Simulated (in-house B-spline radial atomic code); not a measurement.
Successive ionisation energies of uranium; each step leads to the configuration of the next row (after the last: [Kr] 4d2). NIST's values go from ground level to ground level; the uncertainty of those that are theory runs from under 0.1 % in few-electron ions to several per cent in heavy many-electron ones. Computed with a B-spline radial code for spherical atoms: non-relativistic Hartree-Fock, average of the configuration, point nuclei.

This level leaves out relativity, spin-orbit splitting included, which matters for heavy ions.

```
 ion   configuration  ionisation energy (eV)  tabulated value (eV)    tabulated kind  computed minus tabulated (eV)  highest orbital  largest mean radius (bohr)
U35+  [Kr] 4d10 4f11                  1511.5                  1440  tabulated theory                             72               4f                     0.35512
U36+  [Kr] 4d10 4f10                  1578.8                  1520  tabulated theory                             59               4f                     0.35355
U37+   [Kr] 4d10 4f9                  1647.2                  1590  tabulated theory                             57               4f                     0.35197
U38+   [Kr] 4d10 4f8                       ?                     ?  tabulated theory                              ?                ?                           ?
U39+   [Kr] 4d10 4f7                  1787.0                  1750  tabulated theory                             37               4f                     0.34879
U40+   [Kr] 4d10 4f6                  1858.5                  1830  tabulated theory                             28               4f                      0.3472
U41+   [Kr] 4d10 4f5                  1930.9                  1910  tabulated theory                             21               4f                      0.3456
U42+   [Kr] 4d10 4f4                  2004.4                  1990  tabulated theory                             14               4f                     0.34401
U43+   [Kr] 4d10 4f3                  2078.9                  2070  tabulated theory                              9               4f                     0.34242
U44+   [Kr] 4d10 4f2                  2154.4                  2140  tabulated theory                             14               4f                     0.34083
U45+   [Kr] 4d10 4f1                  2230.9                  2220  tabulated theory                             11               4f                     0.33924
U46+       [Kr] 4d10                  2592.1                  2578  tabulated theory                             14               4d                     0.33766
U47+        [Kr] 4d9                       ?                     ?  tabulated theory                              ?                ?                           ?
U48+        [Kr] 4d8                  2733.7                  2718  tabulated theory                             16               4d                     0.33504
U49+        [Kr] 4d7                  2805.4                  2794  tabulated theory                             11               4d                     0.33374
U50+        [Kr] 4d6                  2877.7                  2867  tabulated theory                             11               4d                     0.33245
U51+        [Kr] 4d5                       ?                     ?  tabulated theory                              ?                ?                           ?
U52+        [Kr] 4d4                  3024.1                  3073  tabulated theory                            -49               4d                     0.32989
U53+        [Kr] 4d3                  3098.2                  3147  tabulated theory                            -49               4d                     0.32863
```

(1) Fill in the row of U38+.

(2) Fill in the row of U47+.

(3) Fill in the row of U51+.

## Answers

(1) ionisation energy (eV): 1716.6; tabulated value (eV): 1670; computed minus tabulated (eV): 47; highest orbital: 4f; largest mean radius (bohr): 0.35038.

(2) ionisation energy (eV): 2662.6; tabulated value (eV): 2646; computed minus tabulated (eV): 17; highest orbital: 4d; largest mean radius (bohr): 0.33635.

(3) ionisation energy (eV): 2950.7; tabulated value (eV): 2938; computed minus tabulated (eV): 13; highest orbital: 4d; largest mean radius (bohr): 0.33117.

Cost: 20 timed runs behind this took 0.05 to 0.15 s of wall time each (median 0.07 s), on one thread (processor not recorded).
